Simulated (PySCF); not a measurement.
Cartesian coordinates in Å; atom numbers follow the order of the lines, from 1:
```xyz
15

Cu   -0.1502    0.1518   -0.7007
S    -0.0884    0.0590    1.5153
C     1.6525   -0.2517    1.8944
C    -0.8066   -1.5578    1.8934
H     2.0438   -1.0843    1.2946
H     1.7659   -0.4601    2.9678
H     2.2016    0.6651    1.6421
H    -0.3402   -2.3468    1.2886
H    -0.6924   -1.7731    2.9654
H    -1.8743   -1.4963    1.6460
S    -0.1256    0.0845   -2.8411
C    -0.7979    1.7238   -3.2898
H    -1.8279    1.8674   -2.9295
H    -0.8172    1.7929   -4.3883
H    -0.1758    2.5494   -2.9138
```

[PySCF 2.14: shieldings: GIAO B3LYP/pcSseg-1 (pcSseg-2 on Cu); PBE0-D3(BJ)/def2-SVP structure; no relativistic terms; no solvent; equivalent nuclei averaged; one conformer]

Shifts are taken against calculated references (same method and geometry level): ¹³C (σ = 179.24 ppm) and ¹H (σ = 31.38 ppm) against TMS; ³³S (σ = 485.41 ppm) against CS2.

```tsv
atoms	nucleus	count	δ (ppm)
S11	³³S	1	-175
H13/H14/H15	¹H	3	?
S2	³³S	1	-80
C12	¹³C	1	13.0
C3/C4	¹³C	2	25.0
H5/H6/H7/H8/H9/H10	¹H	6	?
```

**Question.** Fill in the missing shifts.

**Answer.** 
- H5/H6/H7/H8/H9/H10: 2.26 ppm, hydrogen on a carbon bonded to S
- H13/H14/H15: 1.89 ppm, hydrogen on a carbon bonded to S

Shifts are as computed, not scaled to solution data. Of 1309 compounds with measured shifts, 239 miss one by over three times the rms of a fit or turn the order of signals round; such compounds aren't used in these exercises.

Time and hardware: the B3LYP/pcSseg-1 Cu:pcSseg-2 NMR shielding run behind this (15 atoms in its input) needed 34 s (wall time) on one thread of Arm Neoverse V1, with a peak memory of 1.1 GiB. The host was shared, so the time is rough.
